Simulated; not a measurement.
Species: Rn. Configuration: [Xe] 4f14 5d10 6s1 6p6 5f1 (not the ground configuration).

All-electron calculation, Dirac Kohn-Sham, SOGGA, spin-unpolarised, spherical densities, point nucleus; open shells are shared between the two j in proportion to 2j + 1. Program: a radial shooting solver on a logarithmic mesh with Libxc functionals.

Energy parts (hartree):
part                       energy
total                 -23613.6264
kinetic                28029.4541
electron-nucleus      -60191.6204
Hartree                 8965.7619
exchange-correlation    -417.2220

Orbitals (lengths in bohr, moments of r in powers of bohr; r(90%) holds 90 % of the orbital's charge):
orbital,occ.,eigenvalue (hartree),r(90%),small-component weight
1s1/2,2,-3617.303,0.0277,1.09e-01
2s1/2,2,-658.3165,0.0984,2.54e-02
2p1/2,2,-633.2821,0.0857,2.55e-02
2p3/2,4,-532.2108,0.0982,2.21e-02
3s1/2,2,-161.6657,0.240,8.61e-03
3p1/2,2,-150.3398,0.231,8.56e-03
3p3/2,4,-127.4806,0.255,7.56e-03
3d3/2,4,-109.1476,0.229,7.45e-03
3d5/2,6,-104.3627,0.236,7.20e-03
4s1/2,2,-38.77888,0.511,3.03e-03
4p1/2,2,-33.79428,0.517,2.93e-03
4p3/2,4,-28.04507,0.567,2.55e-03
4d3/2,4,-19.99460,0.583,2.34e-03
4d5/2,6,-18.92392,0.599,2.25e-03
4f5/2,6,-8.41188,0.635,1.90e-03
4f7/2,8,-8.15313,0.644,1.86e-03
5s1/2,2,-7.71640,1.09,8.85e-04
5p1/2,2,-5.91039,1.16,7.95e-04
5p3/2,4,-4.70502,1.28,6.71e-04
5d3/2,4,-2.11942,1.56,4.85e-04
5d5/2,6,-1.95571,1.61,4.57e-04
5f5/2,0.428571,-0.01513,24.1,9.22e-07
5f7/2,0.571429,-0.01512,24.1,9.18e-07
6s1/2,1,-1.09503,2.62,1.77e-04
6p1/2,2,-0.65612,3.10,1.29e-04
6p3/2,4,-0.50484,3.51,1.00e-04
6d3/2,0,-0.09050,7.19,2.84e-05
6d5/2,0,-0.08394,7.61,2.56e-05
7s1/2,0,-0.15076,7.36,2.46e-05

The highest occupied level is 5f7/2 at -0.412 eV. The configuration is held as typed, so some empty levels lie below it. Summed over all electrons, <r^2> = 397.7 bohr^2, which gives a Langevin (diamagnetic) susceptibility term of -315 x 10^-6 cm^3/mol. The density falls to 0.001 e/bohr^3 at r = 4.30 bohr.

Time and hardware: the calculation behind this needed 0.41 s of wall time on one thread (processor not recorded).
